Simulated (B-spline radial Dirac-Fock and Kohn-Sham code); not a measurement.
## Form factor and incoherent scattering function of Hf¹⁵⁺

System: hafnium as Hf¹⁵⁺ in the configuration [Kr] 4d10 4f11.

Method: relativistic Hartree-Fock (Dirac-Fock) wave functions, averaged over the configuration. Computed with a radial finite-basis atomic code. f₀ is the Fourier transform of the spherical electron density, S the Waller-Hartree incoherent function, and s = sin θ/λ.

| s (Å⁻¹) | f₀ | S |
| --- | --- | --- |
| 0 | 57.000 | 0.000 |
| 0.09 | 56.395 | 0.484 |
| 0.11 | 56.100 | 0.717 |
| 0.13 | 55.750 | 0.992 |
| 0.15 | 55.346 | 1.306 |
| 0.18 | 54.644 | 1.846 |
| 0.21 | 53.834 | 2.458 |
| 0.25 | 52.603 | 3.370 |
| 0.3 | 50.851 | 4.627 |
| 0.36 | 48.505 | 6.249 |
| 0.42 | 45.975 | 7.930 |
| 0.5 | 42.458 | 10.175 |
| 0.59 | 38.507 | 12.622 |
| 0.7 | 33.959 | 15.434 |
| 0.83 | 29.262 | 18.488 |
| 0.98 | 24.927 | 21.692 |
| 1.17 | 20.990 | 25.357 |
| 1.38 | 18.143 | 28.970 |
| 1.64 | 15.851 | 32.815 |
| 1.94 | 13.868 | 36.381 |
| 2.3 | 11.723 | 39.626 |
| 2.72 | 9.465 | 42.438 |
| 3.23 | 7.366 | 45.001 |

f₀ starts at the number of electrons, 57, and has fallen to half at s ≈ 0.86 Å⁻¹. The sum of ⟨r²⟩ over the electrons is 10.23 bohr².
